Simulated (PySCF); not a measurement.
Isomers of C9H9N, mass 131.073 u with the commonest isotopes. Method used: PBE0/pcSseg-1 in PySCF (dipole) on a GFN2-xTB geometry, gas phase. One conformer each, none proved a minimum here; rigid rotors.

Question: Order these by rotational constant B, largest first.
A. `[H]/[N:1]=[CH:2]/[CH:3]=[C:4]1[CH:5]=[CH:6][CH:7]=[CH:8][CH:9]=[CH:10]1` with N1–C2–C3–C4 1°
B. `[CH3:1][CH2:2][CH2:3][CH2:4][C:5]#[C:6][C:7]#[C:8][C:9]#[N:10]` with C1–C2–C3–C4 180°, C2–C3–C4–C5 180°
C. `Cc1c[nH]c2ccccc12` (3-methylindole)
D. `Nc1ccc2c(c1)C=CC2`
E. `[CH:1]#[C:2]/[C:3]([C:4]#[N:5])=[CH:6]/[CH2:7][C:8](=[CH2:9])[CH3:10]` with C3–C6–C7–C8 -115°, C6–C7–C8–C9 -100°

Answer: C (1287 MHz), D (1040 MHz), A (904.8 MHz), E (769.8 MHz), B (298.5 MHz).

Question: Order these by dipole moment, largest first.
A. `[CH3:1][CH2:2][CH2:3][CH2:4][C:5]#[C:6][C:7]#[C:8][C:9]#[N:10]` with C1–C2–C3–C4 180°, C2–C3–C4–C5 180°
B. `[CH2:1]=[CH:2]/[CH:3]=[CH:4]\[c:5]1[cH:6][cH:7][n:8][cH:9][cH:10]1` with C1–C2–C3–C4 173°, C3–C4–C5–C6 -41°
C. `[H]/[N:1]=[CH:2]/[CH:3]=[C:4]1[CH:5]=[CH:6][CH:7]=[CH:8][CH:9]=[CH:10]1` with N1–C2–C3–C4 1°
D. `Nc1ccc2c(c1)C=CC2`
E. `Cc1c[nH]c2ccccc12` (3-methylindole)
F. `[CH:1]#[C:2][CH2:3][C:4](=[CH2:5])[C:6](=[CH2:7])[CH2:8][C:9]#[N:10]` with C2–C3–C4–C5 93°, C3–C4–C6–C7 -145°, C4–C6–C8–C9 -90°

Answer: A (6.96 D), F (3.74 D), B (2.53 D), E (2.10 D), C (1.56 D), D (1.21 D).

Question: Order these by rotational constant C, smallest first.
A. `c12ccc(N)cc2C=CC1`
B. `[CH:1]#[C:2][CH2:3][C:4](=[CH2:5])[C:6](=[CH2:7])[CH2:8][C:9]#[N:10]` with C2–C3–C4–C5 93°, C3–C4–C6–C7 -145°, C4–C6–C8–C9 -90°
C. `[H]/[N:1]=[CH:2]/[CH:3]=[C:4]1[CH:5]=[CH:6][CH:7]=[CH:8][CH:9]=[CH:10]1` with N1–C2–C3–C4 1°
D. `[CH3:1][CH2:2][CH2:3][CH2:4][C:5]#[C:6][C:7]#[C:8][C:9]#[N:10]` with C1–C2–C3–C4 180°, C2–C3–C4–C5 180°
E. 3-methylindole (`Cc1c[nH]c2ccccc12`)
F. `[CH:1]#[C:2]/[C:3]([C:4]#[N:5])=[CH:6]/[CH2:7][C:8](=[CH2:9])[CH3:10]` with C3–C6–C7–C8 -115°, C6–C7–C8–C9 -100°

Answer: D (289.5 MHz), F (652.4 MHz), C (697.4 MHz), A (802.3 MHz), B (821.6 MHz), E (869.7 MHz).

```
                SMILES  point group  Ia (u·Å²)  Ib (u·Å²)  Ic (u·Å²)      κ  μa (D)  μb (D)  μc (D)
[H]/N=C/C=C1C=CC=CC=C1            –     166.14     558.52     724.61  -0.82    1.19    1.01    0.02
     Cc1c[nH]c2ccccc12           Cs     191.50     392.72     581.09  -0.53    1.03    1.82    0.00
    C#CCC(=C)C(=C)CC#N           C1     333.09     398.27     615.13   0.29    1.88    2.48    2.07
  C#C/C(C#N)=C/CC(=C)C           C1     232.19     656.55     774.69  -0.85    1.64    3.39    0.04
     Nc1ccc2c(c1)C=CC2      near Cs     147.24     486.14     629.90  -0.82    0.78    0.10    0.92
         CCCCC#CC#CC#N           Cs      65.51    1693.02    1745.96  -1.00    6.88    1.07    0.00
      C=C/C=C\c1ccncc1           C1     151.28     653.68     761.44  -0.92    2.30    1.02    0.27
```

Run times: 7 timed runs behind this (PBE0/pcSseg-1 NMR shielding; inputs of 19 atoms) took 29 to 63 s of wall time each (median 45 s), on one thread (processor not recorded).
